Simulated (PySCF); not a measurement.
The 22-electron isoelectronic series, spin-free X2C

All values are computed (PySCF 2.14, energy differences of UHF-based or UKS calculations, no spin-orbit coupling). Each ion has its own even-tempered basis scaled to its charge (17s13p7d4f3g for the first); frozen: [Ne]. Ionisation energies in eV.

```csv
ion,configuration,UHF,LDA,PBE,PBE0,r2SCAN,MP2 (outer shells),"NIST (with spin-orbit, Breit and QED)"
Fr⁶⁵⁺,[Ar] 3d4 (5D),7426.1,7423.7,7422.7,7424.0,7422.8,7426.5,7500 ± 30 (t)
Ra⁶⁶⁺,[Ar] 3d4 (5D),7643.7,7641.2,7640.1,7641.5,7640.2,7644.1,7720 ± 40 (t)
Ac⁶⁷⁺,[Ar] 3d4 (5D),7864.5,7861.9,7860.9,7862.3,7861.0,7864.9,7950 ± 40 (t)
Th⁶⁸⁺,[Ar] 3d4 (5D),8088.6,8085.9,8084.9,8086.3,8085.0,8089.0,8180 ± 50 (t)
Pa⁶⁹⁺,[Ar] 3d4 (5D),8315.9,8313.1,8312.1,8313.5,8312.2,8316.3,8410 ± 50 (t)
Np⁷¹⁺,[Ar] 3d4 (5D),8780.2,8777.2,8776.2,8777.7,8776.3,8780.6,8890 ± 60 (t)
Pu⁷²⁺,[Ar] 3d4 (5D),9017.2,9014.2,9013.1,9014.6,9013.3,9017.6,9130 ± 70 (t)
Am⁷³⁺,[Ar] 3d4 (5D),9257.5,9254.4,9253.3,9254.9,9253.5,9257.9,9380 ± 90 (t)
Cm⁷⁴⁺,[Ar] 3d4 (5D),9501.1,9497.9,9496.9,9498.4,9497.0,9501.5,9630 ± 90 (t)
```

**Question.** Interpolate the row of U⁷⁰⁺.

**Answer.** configuration [Ar] 3d4 (5D); UHF 8546.4; LDA 8543.6; PBE 8542.5; PBE0 8544.0; r2SCAN 8542.7; MP2 (outer shells) 8546.8; NIST (with spin-orbit, Breit and QED) 8650 ± 60 (t).

Each ion has its own basis, so a series isn't perfectly smooth.

NIST values marked (s) are semi-empirical, (t) theoretical. Open shells are high-spin determinants of the terms that Hund's rules give; for the heavier ions, far from LS coupling, these are not the ground levels.

Spin-orbit coupling of the open shells is absent from the calculated values and included in NIST's; it grows fast with Z.
